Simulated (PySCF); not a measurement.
Species: (Me2Al-mu-SMe)2, C6H18Al2S2.
Bonds: Al1–C2, Al1–C3, Al1–S4, Al1–S9, S4–C5, S4–Al6, Al6–C7, Al6–C8, Al6–S9, S9–C10. Hydrogens: H11, H12, H13 on C2; H14, H15, H16 on C3; H17, H18, H19 on C5; H20, H21, H22 on C7; H23, H24, H25 on C8; H26, H27, H28 on C10.

Definitions: NICS(0) = −σiso at the ring centroid; NICS(1) = −σiso and NICS(1)zz = −σzz at ±1 Å along the ring normal z. Level: GIAO B3LYP/pcSseg-1 (pcSseg-2 on Al) (PySCF, non-relativistic, gas phase) on the PBE0-D3(BJ)/def2-SVP geometry, one conformer.

Ring bond lengths (Å): Al1–S4 2.383, S4–Al6 2.381, Al6–S9 2.379, S9–Al1 2.381.

Q: Give the NICS values of each ring in ppm.

A: 
```json
{"ring": "Al1–S4–Al6–S9", "type": "4-membered ring with 2 Al and 2 S", "NICS(0)": "-4.3", "NICS(1), two faces": "-1.3 / -2.5", "NICS(1)zz, two faces": "4.1 / -0.9", "rms pucker (Å)": "0.11", "centre to ring atoms, mean (Å)": "1.68"}
```

Q: What do they say, and how far can they be read as aromaticity?

A: 
- Al1–S4–Al6–S9: mean NICS(1)zz 1.6 ppm, near zero. Al1, Al6 have four or more neighbours, and the NICS criterion for π rings isn't applied. The two faces differ by 5.0 ppm, so no symmetry operation interchanges them.

Q: Give the inner angles of the rings.

A: 
- Al1–S4–Al6–S9: Al1 94.7°, S4 84.1°, Al6 94.9°, S9 84.2°; sum 357.9° against 360° for a flat convex ring.

Q: How do the values depend on the level or the medium?

A: 
| level | NICS(0), Al1–S4–Al6–S9 | mean NICS(1)zz, Al1–S4–Al6–S9 |
| --- | --- | --- |
| B3LYP/pcSseg-1 (pcSseg-2 on Al), gas | -4.3 | 1.6 |
| PBE/pcSseg-1 (pcSseg-2 on Al), gas | -4.5 | 1.6 |
| PBE0/pcSseg-1 (pcSseg-2 on Al), gas | -4.6 | 1.5 |

The geometry is the same throughout.

The run took 48 s wall, 1.8 min CPU on Intel Xeon 6975P-C, 2 threads, no GPU, shared host, and the process peaked at 2.8 GiB of memory. This is the whole shielding run at B3LYP/pcSseg-1 (pcSseg-2 on Al), SCF included.
